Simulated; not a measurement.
Relaxation of CH7AsOSi (11 atoms, charge 0, multiplicity 1), to a largest force component of 0.02 eV/Å in at most 50 steps.

The calculation used RKS PBE0/def2-SVP.

```xyz
11
Properties=species:S:1:pos:R:3
O -1.280 2.038 0.546
Si 0.078 1.103 0.476
C -0.328 -0.480 -0.445
As 1.397 -1.591 -0.498
H -1.503 2.316 -0.428
H 0.516 0.809 1.845
H 1.180 1.832 -0.220
H 2.359 -0.635 -1.184
H -0.617 -0.229 -1.423
H 0.515 -2.847 -0.956
H 1.175 -2.000 1.033
```

Where does it end, and by what steps?

The forces met the threshold. After 17 steps the energy has fallen by 3.035 eV; H8 moved furthest, 1.65 Å.

| step | energy less start (eV) | largest force component (eV/Å) | accepted |
| --- | --- | --- | --- |
| 0 | 0.0000 | 6.082 | yes |
| 1 | -1.7038 | 3.318 | yes |
| 2 | -2.4404 | 1.836 | yes |
| 3 | -2.7222 | 0.546 | yes |
| 4 | -2.8049 | 0.412 | yes |
| 5 | -2.8499 | 0.350 | yes |
| 6 | -2.8807 | 0.467 | yes |
| 7 | -2.9391 | 0.388 | yes |
| 8 | -2.9793 | 0.202 | yes |
| 9 | -2.9963 | 0.266 | yes |
| 10 | -3.0078 | 0.236 | yes |
| 11 | -3.0152 | 0.288 | yes |
| 12 | -3.0302 | 0.087 | yes |
| 13 | -3.0325 | 0.063 | yes |
| 14 | -3.0342 | 0.040 | yes |
| 15 | -3.0344 | 0.069 | yes |
| 16 | -3.0346 | 0.031 | yes |
| 17 | -3.0347 | 0.014 | yes |

```xyz
11
Properties=species:S:1:pos:R:3
O -1.430 1.436 0.865
Si 0.156 1.353 0.307
C 0.583 0.097 -0.932
As 0.963 -1.579 -0.420
H -2.084 1.657 0.195
H 0.911 1.065 1.565
H 0.524 2.695 -0.254
H 2.125 -2.270 -1.114
H 0.444 0.224 -2.010
H -0.035 -2.743 -0.491
H 1.334 -1.618 1.035
```

Whether the end is a true minimum wasn't checked by a vibrational analysis.

Time of the run: 47 s on 2 threads of Intel(R) Xeon(R) Platinum 8488C (Sapphire Rapids), with other jobs on the host, peak memory 0.29 GiB.
